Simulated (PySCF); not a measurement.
The dipole of `FC(F)(F)C1=CSC[SiH2]1` from its density and from atomic charges.

Coordinates (GFN2-xTB, Å) and charges (e) from the PBE0/pcSseg-1 density (PySCF):

```tsv
atom	x	y	z	Mulliken	IAO	Hirshfeld	ESP-fitted
F1	2.001	-0.716	-1.761	-0.2798	-0.2910	-0.1054	-0.1884
C2	1.981	-0.205	-0.511	+0.9158	+0.8032	+0.2463	+0.5505
F3	2.505	-1.171	0.275	-0.2792	-0.2914	-0.1084	-0.1924
F4	2.867	0.803	-0.504	-0.2715	-0.2838	-0.0915	-0.2052
C5	0.616	0.172	-0.090	-0.6294	-0.3928	-0.1644	-0.2390
C6	0.316	1.402	0.353	-0.1385	-0.2198	-0.0445	-0.1547
S7	-1.285	1.797	0.836	+0.1303	+0.2229	+0.0567	-0.1096
C8	-2.085	0.184	0.529	-0.6571	-0.6412	-0.1580	-0.1902
Si9	-0.792	-1.064	-0.149	+0.8078	+0.7750	+0.3465	+0.3588
H10	1.022	2.214	0.435	+0.1424	+0.1879	+0.0614	+0.2388
H11	-2.523	-0.127	1.474	+0.1882	+0.1751	+0.0470	+0.1264
H12	-2.900	0.370	-0.167	+0.1880	+0.1752	+0.0470	+0.1239
H13	-0.606	-2.183	0.772	-0.0591	-0.1098	-0.0661	-0.0592
H14	-1.118	-1.476	-1.514	-0.0580	-0.1095	-0.0666	-0.0597
```

Q: What dipole does each set of charges give (1 e·Å = 4.803 D), and what does the density give?

A: The full density gives (-2.97, -0.07, 0.63) D, 3.04 D in size; dipole vectors point from the negative to the positive end.

```json
{"scheme": "Mulliken", "μx": "-4.16", "μy": "-1.69", "μz": "0.40", "size (D)": "4.51", "share of the full size (%)": "148", "angle to the full dipole (°)": "22"}
{"scheme": "IAO", "μx": "-4.70", "μy": "0.48", "μz": "1.18", "size (D)": "4.87", "share of the full size (%)": "160", "angle to the full dipole (°)": "7"}
{"scheme": "Hirshfeld", "μx": "-2.25", "μy": "0.39", "μz": "0.60", "size (D)": "2.36", "share of the full size (%)": "78", "angle to the full dipole (°)": "11"}
{"scheme": "ESP-fitted", "μx": "-3.03", "μy": "-0.06", "μz": "0.66", "size (D)": "3.10", "share of the full size (%)": "102", "angle to the full dipole (°)": "0"}
```

Q: Which set comes closest?

A: Length of the difference vector: ESP-fitted 0.07 D, Hirshfeld 0.86 D, IAO 1.89 D, Mulliken 2.02 D. Closest: ESP-fitted. The schemes that divide the density aren't constrained to reproduce the dipole.

Q: What is left for the Hirshfeld atoms' own dipoles?

A: The shares of the density sum to the whole, so what Σ q r misses lies in dipoles about the nuclei. The atomic dipoles sum to (-2.97, -0.07, 0.63) − (-2.25, 0.39, 0.60) = (-0.72, -0.46, 0.03) D, 0.86 D in size.

Q: With the origin at the mean of the coordinates, (0.000, 0.000, -0.002) Å, which are the largest single terms, by size, of the IAO dipole along the direction of the full one?

A: C2 -7.86, C8 -6.61, F4 +3.99, F3 +3.31, F1 +3.23 D; all 14 atoms together +4.83 D. The single terms depend on the origin, their sum doesn't.

Q: Give the size of the full dipole in other units.

A: 3.04 D = 1.195 au = 0.633 e·Å = 10.13 × 10⁻³⁰ C·m.

Isolated species at its GFN2-xTB geometry, gas phase.

These values come from a run that also computed NMR shieldings. On Arm Neoverse N1, one thread (shared host), this took 49 s and 0.84 GiB of memory at its peak.

The values belong to the conformer `[F:1][C:2]([F:3])([F:4])[C:5]1=[CH:6][S:7][CH2:8][SiH2:9]1`: F1–C2–C5–C6 -126°.
